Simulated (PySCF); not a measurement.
Input and output

Lu(OCH3)3 (singlet in the valence; each metal's 4f electrons, 14 of them, lie in its core potential, out of spins and levels). PySCF 2.14.0, RKS TPSS, Lu lcecp-1-SVP with ECP60, O def2-SVP, C def2-SVP, H def2-SVP; non-relativistic Hamiltonian with scalar-relativistic core potentials where named; density fitting; no spin-orbit coupling. Purpose: level TPSS.

```python
mol = gto.M(atom='''
Lu    -0.00000    -0.00000    -0.00992
O      2.01436     0.00438    -0.00155
C      3.40151    -0.00052     0.00958
H      3.82108     0.29896    -0.97181
H      3.81057     0.70376     0.76170
H      3.81136    -1.00355     0.24462
O     -1.01097     1.74230    -0.00155
C     -1.70031     2.94606     0.00958
H     -2.16945     3.15967    -0.97181
H     -2.51476     2.94817     0.76170
H     -1.03658     3.80251     0.24462
O     -1.00339    -1.74668    -0.00155
C     -1.70121    -2.94554     0.00958
H     -1.65163    -3.45863    -0.97181
H     -1.29581    -3.65193     0.76170
H     -2.77478    -2.79896     0.24462''',
    basis={'Lu': 'lcecp-1-SVP', 'O': 'def2-SVP', 'C': 'def2-SVP', 'H': 'def2-SVP'},
    ecp={'Lu': 'lcecp-1-SVP'},
    charge=0, spin=0)
mf = dft.RKS(mol, xc='TPSS')
mf.grids.atom_grid = (75, 302)  # f atoms: unpruned, at least (60, 302)
mf = mf.density_fit()  # fitting sets: Lu AutoAux, O def2-universal-JKFIT, C def2-universal-JKFIT, H def2-universal-JKFIT
mf.conv_tol = 1e-08; mf.max_cycle = 55
mf.kernel(dm0)  # dm0: converged density of the relaxed state
mf.nuc_grad_method().kernel()
```

Run from Python with OMP_NUM_THREADS=4; the lines above give its settings. Where DIIS fails, smearing, a level shift and second-order steps follow.
It took 16 s on 4 threads of Arm Neoverse V2, on a shared host, from an already converged density.

(1) Where do the frontier levels lie, over both spins?

(2) What are the Mulliken charges and spins?

(3) What forces act on the atoms (eV/Å)?

The geometry was relaxed with B3LYP (Lu lcecp-1-SVP with ECP60, O def2-SVP, C def2-SVP, H def2-SVP).

An lcecp potential fixes the number of 4f electrons, so in runs with it no electron can move into or out of that shell.

Answers

(1) HOMO -5.55 eV, LUMO -1.95 eV. The 4f levels lie in the core potential and are missing.

(2) 
```csv
atom,charge (e),spin (e)
Lu1,1.048,0.000
O2,-0.556,0.000
C3,0.199,0.000
H4,0.002,0.000
H5,0.002,0.000
H6,0.003,0.000
O7,-0.556,0.000
C8,0.199,0.000
H9,0.002,0.000
H10,0.002,0.000
H11,0.003,0.000
O12,-0.556,0.000
C13,0.199,0.000
H14,0.002,0.000
H15,0.002,0.000
H16,0.003,0.000
```

(3) 
```
Lu   0.00  0.00  0.00
O   -0.26  0.01  0.00
C    0.24  0.00  0.00
H    0.00  0.03 -0.09
H    0.01  0.06  0.07
H    0.01 -0.09  0.02
O    0.13 -0.23  0.00
C   -0.12  0.21  0.00
H   -0.03 -0.01 -0.09
H   -0.06 -0.03  0.07
H    0.08  0.05  0.02
O    0.14  0.22  0.00
C   -0.13 -0.21  0.00
H    0.02 -0.02 -0.09
H    0.05 -0.04  0.07
H   -0.09  0.04  0.02
```
Forces carry noise of the integration grid, about 0.01 to 0.03 eV/Å.
